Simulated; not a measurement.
The structure below was handed to an optimiser as a first guess. H6S2Si2 (intended: SMILES [SiH3]S[SiH2]S), flat 2D drawing with 0.05 A of noise.

```xyz
10

Si     2.3817     0.1945    -0.1097
S      0.7505    -1.2949    -0.0180
Si    -1.2953    -0.6604    -0.0053
S     -3.4189    -0.0972     0.1480
H      3.2884    -0.8508     0.0287
H      1.2448     1.2974     0.0155
H      3.3368     1.2377     0.0216
H     -1.6927    -1.9901    -0.0804
H     -0.8882     0.7482    -0.0763
H     -3.7072     1.4156     0.0759
```
Charge 0, spin multiplicity 1.

**Question.** Does this structure survive relaxation with PBE0/def2-TZVP, restricted, and what comes out?

**Answer.** After 29 energy evaluations the energy has fallen by 6.10 eV and the intended bonds are there. The end point (C1): minimum.

Final geometry:
```xyz
10

Si     1.9129     0.3419     0.0689
S      0.2842    -0.1650     1.3629
Si    -1.1454    -0.6100    -0.1609
S     -3.1200    -0.1784     0.5032
H      2.1700    -0.7398    -0.9161
H      1.6380     1.6037    -0.6628
H      3.0927     0.5106     0.9507
H     -1.1752    -2.0570    -0.4789
H     -0.7781     0.1658    -1.3746
H     -2.8794     1.1282     0.7076
```

Another start of this set ends 0.038 eV lower at this level (same bonds; that end against this one: another conformation, S–Si–S–Si torsions 52° against 150°; C1). Bonds are judged by distance (1.2 times the sum of covalent radii, 1.32 for bridging hydrogen, 1.5 where pieces are held stiffly; atoms across a flat four-ring of two O, N, S or halogen bridges, and doubly bridged s-block atoms, are not joined).
